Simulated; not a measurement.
All-electron atom: Pu III in [Hg] 5f6 6p5.75 7p0.25 (fractional occupations, a model configuration).

All-electron calculation, scalar-relativistic Kohn-Sham, Wu-Cohen GGA, spin-polarised, spherical densities, point nucleus; open shells are filled with parallel spins first (spin-orbit coupling, left out, can overturn this in heavy ions). Program: a radial shooting solver on a logarithmic mesh with Libxc functionals.

Energy parts (eV):
part                       energy
total                  -804602.52
kinetic                 956734.26
electron-nucleus      -2045355.11
Hartree                 297324.42
exchange-correlation    -13306.10

Orbitals (lengths in bohr, moments of r in powers of bohr):
| orbital | occ. | eigenvalue (eV) | <r^2> |
|---|---|---|---|
| 1s up | 1 | -122415.3 | 0.0002456 |
| 1s down | 1 | -122415.3 | 0.0002456 |
| 2s up | 1 | -23087.27 | 0.003660 |
| 2s down | 1 | -23087.25 | 0.003660 |
| 2p up | 3 | -19019.03 | 0.003317 |
| 2p down | 3 | -19019.01 | 0.003317 |
| 3s up | 1 | -5878.824 | 0.02346 |
| 3s down | 1 | -5878.243 | 0.02345 |
| 3p up | 3 | -4756.321 | 0.02540 |
| 3p down | 3 | -4755.715 | 0.02540 |
| 3d up | 5 | -3818.693 | 0.02119 |
| 3d down | 5 | -3818.216 | 0.02119 |
| 4s up | 1 | -1526.013 | 0.1078 |
| 4s down | 1 | -1525.615 | 0.1078 |
| 4p up | 3 | -1159.909 | 0.1267 |
| 4p down | 3 | -1159.569 | 0.1267 |
| 4d up | 5 | -803.9737 | 0.1379 |
| 4d down | 5 | -803.6014 | 0.1378 |
| 4f up | 7 | -430.7891 | 0.1355 |
| 4f down | 7 | -430.2152 | 0.1353 |
| 5s up | 1 | -352.3462 | 0.4571 |
| 5s down | 1 | -350.4073 | 0.4550 |
| 5p up | 3 | -238.2522 | 0.5850 |
| 5p down | 3 | -235.7023 | 0.5815 |
| 5d up | 5 | -121.5496 | 0.8114 |
| 5d down | 5 | -118.3985 | 0.8062 |
| 5f up | 6 | -17.6793 | 2.256 |
| 5f down | 0 | -14.4021 | 2.478 |
| 6s up | 1 | -65.0096 | 2.221 |
| 6s down | 1 | -61.6457 | 2.256 |
| 6p up | 3 | -37.9656 | 3.419 |
| 6p down | 2.75 | -35.2443 | 3.533 |
| 6d up | 0 | -14.4938 | 8.193 |
| 6d down | 0 | -12.9158 | 8.886 |
| 6f up | 0 | -4.6802 | 51.93 |
| 7s up | 0 | -15.4465 | 13.03 |
| 7s down | 0 | -14.3224 | 13.47 |
| 7p up | 0.25 | -10.3519 | 22.30 |

The highest occupied level is 7p up at -10.352 eV. The configuration is held as typed, so some empty levels lie below it. The density falls to 0.001 e/bohr^3 at r = 3.87 bohr.

Run time: the run behind this took 0.53 s (wall time) on one thread (processor not recorded).
